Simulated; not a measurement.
Excited configurations of At: one electron is placed in a higher orbital outside [Hg] 6p4. The ground configuration is [Hg] 6p5. Method: scalar-relativistic Kohn-Sham, r2SCAN, spin-polarised, spherical densities, finite nucleus; open shells are filled with parallel spins first (spin-orbit coupling, left out, can overturn this in heavy ions); meta-GGA in the generalised Kohn-Sham scheme; Fermi nuclear charge, rms radius 5.5391 fm; computed with a radial shooting solver on a logarithmic mesh with Libxc functionals. Excitation = E - E(ground); binding = E(ion) - E, where the ion is the core of charge +1; n* = 1/sqrt(2 binding) in atomic units, and the quantum defect is n - n*.

outer orbital,excitation (eV),binding (eV),quantum defect,<r> (bohr)
6d,8.086,1.922,3.339,7.494
6f,9.404,0.604,1.253,30.49
7s,6.300,3.708,5.084,5.835
7d,8.849,1.159,3.574,15.68
7f,9.576,0.432,1.389,46.12

The Delta-SCF ionisation energy is 10.008 eV (NIST Atomic Spectra Database: 9.318 eV, measured). Self-interaction in the functional shifts the binding energies and quantum defects, so they are the method's values and not measured ones. Open shells are spherical and high-spin; term and fine-structure splittings are not resolved. Spin-orbit splitting is averaged out at the scalar-relativistic level.

Run times: 7 timed runs behind this took 0.26 to 0.83 s of wall time each (median 0.34 s), on one thread (processor not recorded).
